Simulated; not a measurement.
Values are calculated unless marked as measured or tabulated.
All-electron atom: Sg II in [Rn] 5f14 6d3 7s2 (the NIST ground configuration).

Level of theory: Dirac Kohn-Sham, PBE, spin-unpolarised, spherical densities, finite nucleus; open shells fill j = l - 1/2 first; Fermi nuclear charge, rms radius 5.97 fm (estimated from 0.836 A^(1/3) + 0.57 fm) (a radial shooting solver on a logarithmic mesh with Libxc functionals).

Energy parts (eV):
part                       energy
total                 -1108738.83
kinetic                1495470.09
electron-nucleus      -2989179.08
Hartree                 402074.96
exchange-correlation    -17104.80

Orbitals (lengths in bohr, moments of r in powers of bohr; <r^-3> diverges for s and p1/2; r(90%) holds 90 % of the orbital's charge):
orbital  occ.  eigenvalue (eV)      <r>  <r^-3>  r(90%)  small-component weight
1s1/2       2        -165124.4  0.01088       -  0.0205                1.79e-01
2s1/2       2        -32679.61  0.04470       -  0.0718                4.35e-02
2p1/2       2        -31748.78  0.03523       -  0.0611                4.40e-02
2p3/2       4        -23778.09  0.04757   59900  0.0775                3.45e-02
3s1/2       2        -8616.490   0.1176       -   0.175                1.52e-02
3p1/2       2        -8171.062   0.1093       -   0.167                1.53e-02
3p3/2       4        -6268.436   0.1313   15850   0.197                1.25e-02
3d3/2       4        -5570.185   0.1122    2859   0.175                1.24e-02
3d5/2       6        -5223.333   0.1184    1995   0.183                1.17e-02
4s1/2       2        -2381.936   0.2528       -   0.362                5.83e-03
4p1/2       2        -2168.776   0.2488       -   0.361                5.74e-03
4p3/2       4        -1639.021   0.2898    4517   0.418                4.66e-03
4d3/2       4        -1305.286   0.2820   788.5   0.417                4.44e-03
4d5/2       6        -1214.984   0.2933   531.9   0.432                4.20e-03
4f5/2       6        -775.6250   0.2738   141.7   0.418                3.85e-03
4f7/2       8        -749.7139   0.2791   129.7   0.426                3.76e-03
5s1/2       2        -583.1561   0.5067       -   0.714                2.12e-03
5p1/2       2        -491.3409   0.5181       -   0.735                2.01e-03
5p3/2       4        -346.9959   0.6018    1222   0.854                1.58e-03
5d3/2       4        -212.9982   0.6470   187.6   0.936                1.35e-03
5d5/2       6        -192.0238   0.6741   123.7   0.976                1.26e-03
5f5/2       6         -39.6719   0.8528   21.14    1.32                8.01e-04
5f7/2       8         -35.9739   0.8769   18.83    1.36                7.63e-04
6s1/2       2         -98.2172    1.084       -    1.54                5.54e-04
6p1/2       2         -68.4680    1.182       -    1.69                4.64e-04
6p3/2       4         -43.3777    1.441   195.3    2.08                3.10e-04
6d3/2       3         -12.3941    2.096   14.69    3.22                1.41e-04
6d5/2       0         -10.8389    2.254   8.833    3.47                1.21e-04
7s1/2       2         -13.9303    2.815       -    4.07                7.85e-05

The highest occupied level is 6d3/2 at -12.394 eV. Summed over all electrons, <r^2> = 71.77 bohr^2, which gives a Langevin (diamagnetic) susceptibility term of -56.8 x 10^-6 cm^3/mol. The density falls to 0.001 e/bohr^3 at r = 4.44 bohr. For comparison, the ionisation energy in NIST's Atomic Spectra Database is 17.1 eV (semi-empirical). In exact Kohn-Sham theory the highest level is minus the ionisation energy, but local and semilocal functionals leave it too shallow, through self-interaction and a potential that decays too fast; potentials with the right tail come closer. The electron density at the nucleus is 2.053e+07 e/bohr^3.

Beside tabulated values, note that spin-unpolarised runs miss the spin-polarisation part of the exchange energy of open shells.

The calculation behind this needed 0.21 s (wall time) on one thread (processor not recorded).
